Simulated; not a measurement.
Ac+, 88 electrons, occupied as [Rn] 7s2. Calculated with a radial shooting solver on a logarithmic mesh with Libxc functionals: Dirac Kohn-Sham, PBE, spin-unpolarised, spherical densities, finite nucleus; Fermi nuclear charge, rms radius 5.6697 fm.

Radial electron density D(r) = 4 pi r^2 rho(r):

r (bohr)  D(r) (e/bohr)
0.00275           65.93
0.003227          77.26
0.003787          89.22
0.004444          101.3
0.005215          112.8
0.00612           122.8
0.007124          130.2
0.00836           134.7
0.009811          135.6
0.01151           132.9
0.01351           127.7
0.01586           122.2
0.01861           119.3
0.02166           121.5
0.02542           130.2
0.02983           144.4
0.035             159.7
0.04108           169.7
0.04821           169.1
0.05612           158.9
0.06586           144.5
0.07728           137.1
0.09069           143.2
0.1064            157.5
0.1249            164.4
0.1454            152.5
0.1706            125.1
0.2002            102.5
0.235             100.4
0.2757            112.1
0.3236            115.3
0.3767            99.18
0.4421            71.01
0.5188            48.47
0.6088            38.35
0.7144            34.46
0.8384            29.17
0.9839            21.59
1.145             15.14
1.344             10.86
1.577             8.323
1.851             6.199
2.172             4.139
2.549             2.513
2.968             1.577
3.482             1.062
4.087            0.7343
4.796            0.4459
5.628            0.2151
6.604           0.07875
7.689           0.02245
9.023          0.004124
10.59         0.0004921

D(r) has 4 maxima, at r = 0.00935, 0.0441, 0.123, 0.308 bohr, and minima at 0.0189, 0.0779, 0.220 bohr, inside which lie 2.05, 10.93, 30.19 electrons.

Run time: the calculation behind this took 0.24 s of wall time on one thread (processor not recorded).
